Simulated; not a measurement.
MgMe(SeMe) (C₂H₆MgSe), 10 atoms. Hardware: 4 threads of Arm Neoverse V2 on a shared host.

Q: How many basis functions does each of these runs have, and roughly what does it cost? PBE0-D4/def2-SVP, charge 0 singlet, frequencies; HSE06-D4/def2-TZVP, charge 0 singlet, energy, from earlier orbitals; PBE0-D4/def2-SVP, charge 0 singlet, energy, from earlier orbitals; PBE-D4/def2-SVP, charge 0 singlet, energy, from earlier orbitals; r2SCAN0-D4/def2-TZVP, charge 0 singlet, energy, from earlier orbitals; ωB97M-V/def2-TZVP, charge 0 singlet, energy, from earlier orbitals; PBE-D4/def2-TZVP, charge 0 singlet, energy and forces, from earlier orbitals; PBE0-D4/def2-TZVP, charge 0 triplet at the geometry of the charge 0 singlet, energy; HF/def2-TZVP, charge 0 singlet, energy, from earlier orbitals; r2SCAN-D4/def2-TZVP, charge 1 doublet at the geometry of the charge 0 singlet, energy, from earlier orbitals; PBE-D4/def2-TZVP, charge 1 doublet at the geometry of the charge 0 singlet, energy, from earlier orbitals; PBE0-D4/def2-TZVP, charge 0 singlet, energy, from earlier orbitals.

A: Other jobs shared the machine, so times can vary by a factor of up to 3. A dash marks memory too small to be measured apart from the calling script's.

```csv
run,functions,fitting or Cholesky vectors,wall time,peak host memory (GiB)
"PBE-D4/def2-SVP, charge 0 singlet, energy, from earlier orbitals",108,1189,0.85 s,–
"PBE0-D4/def2-SVP, charge 0 singlet, energy, from earlier orbitals",108,1061,1.2 s,–
"HF/def2-TZVP, charge 0 singlet, energy, from earlier orbitals",178,1563,1.6 s,–
"PBE-D4/def2-TZVP, charge 0 singlet, energy and forces, from earlier orbitals",178,1299,1.8 s,–
"PBE0-D4/def2-TZVP, charge 0 singlet, energy, from earlier orbitals",178,1324,2.2 s,–
"HSE06-D4/def2-TZVP, charge 0 singlet, energy, from earlier orbitals",178,1324,2.4 s,–
"PBE-D4/def2-TZVP, charge 1 doublet at the geometry of the charge 0 singlet, energy, from earlier orbitals",178,1299,2.8 s,–
"r2SCAN0-D4/def2-TZVP, charge 0 singlet, energy, from earlier orbitals",178,1324,3.6 s,–
"ωB97M-V/def2-TZVP, charge 0 singlet, energy, from earlier orbitals",178,1307,7 s,0.56
"r2SCAN-D4/def2-TZVP, charge 1 doublet at the geometry of the charge 0 singlet, energy, from earlier orbitals",178,1299,8.5 s,–
"PBE0-D4/def2-TZVP, charge 0 triplet at the geometry of the charge 0 singlet, energy",178,1324,12 s,0.9
"PBE0-D4/def2-SVP, charge 0 singlet, frequencies",108,1130,55 s,–
```
